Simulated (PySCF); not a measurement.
Two species compared at the same levels of theory.

First species: N-tert-butylformamide, C₅H₁₁NO.
Structure used (PBE0-D3(BJ)/def2-SVP), in Å, numbered top down from 1:
```
atom  x, y, z in Å
C1    -0.560    0.402    1.335
C2    -0.303    0.188   -0.158
C3    -1.149   -0.973   -0.685
C4    -0.624    1.464   -0.932
N5     1.121   -0.095   -0.381
C6     1.810   -1.135    0.140
O7     1.369   -1.994    0.873
H8     0.042    1.242    1.715
H9    -1.623    0.630    1.510
H10   -0.295   -0.502    1.899
H11   -2.219   -0.766   -0.532
H12   -0.890   -1.901   -0.157
H13   -0.975   -1.122   -1.762
H14   -0.440    1.331   -2.011
H15   -1.682    1.731   -0.802
H16   -0.016    2.309   -0.573
H17    1.638    0.539   -0.977
H18    2.880   -1.123   -0.187
```

Second species: C3H6Se.
InChI=1S/C3H6Se/c4-3-1-2-3/h3-4H,1-2H2

Levels: CAM-B3LYP/def2-SVPD for dipole moment, HOMO energy, LUMO energy, HOMO–LUMO gap, static isotropic polarisability and electronic spatial extent ⟨r²⟩ about the centre of nuclear charge; TDDFT CAM-B3LYP/def2-SVPD for lowest singlet excitation; TDA CAM-B3LYP/def2-SVPD for lowest triplet excitation (Tamm–Dancoff); ΔSCF CAM-B3LYP/def2-SVPD for vertical ionisation energy; PBE0-D3(BJ)/def2-SVP for rotational constant A and rotational constant C. Geometries: PBE0-D3(BJ)/def2-SVP. All species are isolated and taken at one optimised geometry, non-relativistic unless stated. Electronic properties by PySCF.

Dipoles, sizes and rotational constants follow the conformer. The torsions of the flexible species, by atom-mapped SMILES:
- `[CH3:1][C:2]([CH3:3])([CH3:4])[NH:5][CH:6]=[O:7]`: C1–C2–N5–C6 60°, C2–N5–C6–O7 0°
- `[SeH:1][CH:2]1[CH2:3][CH2:4]1`: H–Se1–C2–C3 142°

Values for the first species:

| Property | Result |
| --- | --- |
| Dipole moment | 3.90 D |
| HOMO energy | -8.87 eV |
| LUMO energy | 1.03 eV |
| HOMO–LUMO gap | 9.90 eV |
| Lowest singlet excitation | 5.66 eV |
| Lowest triplet excitation (Tamm–Dancoff) | 5.16 eV |
| Static isotropic polarisability | 73.2 au |
| Vertical ionisation energy | 9.70 eV |
| Electronic spatial extent ⟨r²⟩ about the centre of nuclear charge | 806 bohr² |
| Rotational constant A | 4.109 GHz |
| Rotational constant C | 1.849 GHz |

**Question.** Estimate the same properties for the second species, and the change in each.

**Answer.** 
```json
{"property": "dipole moment", "first": "3.90 D", "second": "1.47 D", "second less first": "-2.43 D"}
{"property": "HOMO energy", "first": "-8.87 eV", "second": "-7.84 eV", "second less first": "+1.03 eV"}
{"property": "LUMO energy", "first": "1.03 eV", "second": "0.92 eV", "second less first": "-0.11 eV"}
{"property": "HOMO–LUMO gap", "first": "9.90 eV", "second": "8.76 eV", "second less first": "-1.14 eV"}
{"property": "lowest singlet excitation", "first": "5.66 eV", "second": "4.94 eV", "second less first": "-0.72 eV"}
{"property": "lowest triplet excitation (Tamm–Dancoff)", "first": "5.16 eV", "second": "4.50 eV", "second less first": "-0.66 eV"}
{"property": "static isotropic polarisability", "first": "73.2 au", "second": "62.9 au", "second less first": "-10.3 au"}
{"property": "vertical ionisation energy", "first": "9.70 eV", "second": "8.88 eV", "second less first": "-0.82 eV"}
{"property": "electronic spatial extent ⟨r²⟩ about the centre of nuclear charge", "first": "806 bohr²", "second": "527 bohr²", "second less first": "-279 bohr²"}
{"property": "rotational constant A", "first": "4.109 GHz", "second": "15.471 GHz", "second less first": "+11.362 GHz"}
{"property": "rotational constant C", "first": "1.849 GHz", "second": "2.387 GHz", "second less first": "+0.538 GHz"}
```

On the first: The polarisability is 10.85 Å³ as a volume (1 au = 0.148185 Å³), or 1.31 au for each of the 56 electrons. No computed singlet falls in the visible range (750 to 380 nm, 1.65 to 3.26 eV); S1 lies 2.40 eV above its blue end.

On the second: No computed singlet falls in the visible range (750 to 380 nm, 1.65 to 3.26 eV); S1 lies 1.68 eV above its blue end. The ΔSCF ionisation energy exceeds −ε(HOMO) by 1.04 eV with CAM-B3LYP. The calculation is non-relativistic and has no spin–orbit coupling, an omission that weighs most on selenium.

Wall time of the runs with 10 to 18 atoms in the input: PBE0-D3(BJ)/def2-SVP geometry optimisation (2 runs), 14 to 40 s each; TDDFT CAM-B3LYP/def2-SVPD (2 runs), 27 s to 3 min each. They ran on one thread (processor not recorded). The times give a sense of scale, and aren't a controlled comparison.
